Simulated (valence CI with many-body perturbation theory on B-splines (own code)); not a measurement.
Energy levels of Mc⁸³⁺

Calculated by valence CI with perturbative core correlation (CI+MBPT): four valence electrons over a frozen Dirac-Fock core [Ar] 3d10, a basis of 11 s, 11 p, 9 d, 7 f, 5 g, 2 h, 1 i functions for each j, with the one-electron correlation potential Σ1 (screened to all orders), the two-electron term Σ2, the three-electron term Σ3, Breit, model QED; selected single and double excitations, second order for the rest (own B-spline code, finite nucleus).

The last digits are not significant, and no measured levels were compared; by estimate large intervals hold to a few tenths of a per cent, small ones and those within an open d or f shell to about a per cent. The start configuration was taken from a lighter ion of the sequence.

Levels 1 to 45 of 80, with energies above the lowest level, (4s^2 4p1/2^2) J=0. "Leading %" is the weight of the configuration and term that name the level; weights of strongly mixed levels are sums over their largest components and can fall short. In the jj column 3d3/2^4 stands for four electrons in 3d with j = 3/2. Lifetimes count E1, E2, E3, M1 and M2 decay at the calculated energies, and are blank where another channel may lead or the interval is too uncertain; long ones can be off by a factor of two.

```
No.  Configuration  Term  J  E (Ry)  Leading %  Lifetime                    Leading jj      g
  1        4s2.4p2    3P  0    0.00         67                    4s^2 4p1/2^2 (100 %)       
  2        4s2.4p2    3P  1   81.91        100    142 ps      4s^2 4p1/2 4p3/2 (100 %)  1.487
  3        4s2.4p2    1D  2   82.42         66    421 ps      4s^2 4p1/2 4p3/2 (100 %)  1.151
  4         4s.4p3   3P°  2   97.91         49   10.4 ps       4s 4p1/2^2 4p3/2 (99 %)  1.492
  5         4s.4p3   1P°  1   99.74         31   37.9 fs       4s 4p1/2^2 4p3/2 (95 %)  1.123
  6      4s2.4p.4d   3F°  2  104.46         75   13.0 ps      4s^2 4p1/2 4d3/2 (100 %)  0.748
  7      4s2.4p.4d   3D°  1  107.13         48   12.6 fs       4s^2 4p1/2 4d3/2 (95 %)  0.837
  8      4s2.4p.4d   3P°  2  120.12         48    343 fs       4s^2 4p1/2 4d5/2 (99 %)  1.277
  9      4s2.4p.4d   3F°  3  120.32         47    403 fs      4s^2 4p1/2 4d5/2 (100 %)  1.096
 10      4s.4p2.4d    3D  1  120.63         48   4.84 ps      4s 4p1/2^2 4d3/2 (100 %)  0.473
 11      4s.4p2.4d    3D  2  121.22         30   4.45 ps      4s 4p1/2^2 4d3/2 (100 %)  1.096
 12      4s.4p2.4d    3D  3  135.95         39    404 fs       4s 4p1/2^2 4d5/2 (99 %)  1.323
 13      4s.4p2.4d    3D  2  137.05         26    372 fs       4s 4p1/2^2 4d5/2 (99 %)  1.040
 14      4s2.4p.4f    3G  3  143.60         73    537 fs      4s^2 4p1/2 4f5/2 (100 %)  0.809
 15      4s2.4p.4f    3F  2  144.57         45    547 fs       4s^2 4p1/2 4f5/2 (99 %)  0.876
 16      4s2.4p.4f    3D  3  148.82         53   1.04 ps       4s^2 4p1/2 4f7/2 (99 %)  1.191
 17      4s2.4p.4f    3G  4  148.89         42   1.30 ps      4s^2 4p1/2 4f7/2 (100 %)  1.070
 18      4s.4p2.4f   3F°  2  159.82         47    448 fs      4s 4p1/2^2 4f5/2 (100 %)  0.647
 19      4s.4p2.4f   3F°  3  160.08         30    518 fs       4s 4p1/2^2 4f5/2 (99 %)  1.043
 20      4s.4p2.4f   3F°  4  164.77         40   1.19 ps      4s 4p1/2^2 4f7/2 (100 %)  1.240
 21        4s2.4p2    3P  2  164.85         66   16.5 ps           4s^2 4p3/2^2 (99 %)  1.316
 22      4s.4p2.4f   3F°  3  165.34         26   1.05 ps       4s 4p1/2^2 4f7/2 (99 %)  1.013
 23        4s2.4p2    1S  0  166.07         67   28.6 ps           4s^2 4p3/2^2 (99 %)       
 24         4s.4p3   3D°  2  179.02         50   97.7 fs       4s 4p1/2 4p3/2^2 (99 %)  1.546
 25         4s.4p3   3D°  3  180.34         98    114 fs       4s 4p1/2 4p3/2^2 (98 %)  1.314
 26         4s.4p3   3P°  0  180.98         95   50.4 fs       4s 4p1/2 4p3/2^2 (95 %)       
 27         4s.4p3   3P°  1  182.17         34   27.1 fs       4s 4p1/2 4p3/2^2 (96 %)  1.302
 28         4s.4p3   1D°  2  182.22         72   21.6 fs       4s 4p1/2 4p3/2^2 (93 %)  1.084
 29         4s.4p3   3P°  1  182.45         33   18.6 fs       4s 4p1/2 4p3/2^2 (99 %)  1.322
 30      4s2.4p.4d   3D°  2  188.62         49   14.2 fs       4s^2 4p3/2 4d3/2 (92 %)  1.048
 31      4s2.4p.4d   3F°  3  188.80         51   22.0 fs       4s^2 4p3/2 4d3/2 (98 %)  1.061
 32      4s2.4p.4d   3P°  0  188.91         95   17.7 fs       4s^2 4p3/2 4d3/2 (95 %)       
 33      4s2.4p.4d   3P°  1  188.92         53   16.9 fs       4s^2 4p3/2 4d3/2 (96 %)  1.075
 34            4p4    3P  2  198.13         58   27.0 fs        4p1/2^2 4p3/2^2 (87 %)  1.302
 35            4p4    1S  0  199.29         56   27.7 fs        4p1/2^2 4p3/2^2 (84 %)       
 36      4s.4p2.4d    5D  1  201.24         48    851 fs  4s 4p1/2 4p3/2 4d3/2 (100 %)  1.089
 37      4s.4p2.4d    5D  0  201.28         76    191 fs   4s 4p1/2 4p3/2 4d3/2 (92 %)       
 38      4s.4p2.4d    5F  2  201.31         42    119 fs   4s 4p1/2 4p3/2 4d3/2 (94 %)  1.055
 39      4s2.4p.4d   3F°  4  201.51        100   50.7 ps      4s^2 4p3/2 4d5/2 (100 %)  1.235
 40      4s.4p2.4d    5F  3  201.71         39    501 fs   4s 4p1/2 4p3/2 4d3/2 (99 %)  1.103
 41      4s2.4p.4d   1D°  2  202.33         44    519 fs       4s^2 4p3/2 4d5/2 (99 %)  1.207
 42      4s.4p2.4d    3G  4  202.91         34   4.18 ps   4s 4p1/2 4p3/2 4d3/2 (99 %)  1.129
 43      4s2.4p.4d   3D°  3  203.75         67    203 fs       4s^2 4p3/2 4d5/2 (98 %)  1.214
 44      4s.4p2.4d    3F  2  203.84         61   29.3 fs   4s 4p1/2 4p3/2 4d3/2 (96 %)  0.927
 45      4s.4p2.4d    1F  3  204.18         28   20.5 fs   4s 4p1/2 4p3/2 4d3/2 (99 %)  1.050
```

The ionisation energy to 4s2.4p 2P°_1/2 of the next ion comes out as 8305.2 eV. All 80 levels together are meant to be complete up to 227.00 Ry.

Cost: the calculation behind this took 6 min (wall time) on one thread of Intel Xeon Platinum 8488C (Sapphire Rapids). The host was shared with other jobs, which can slow a run.
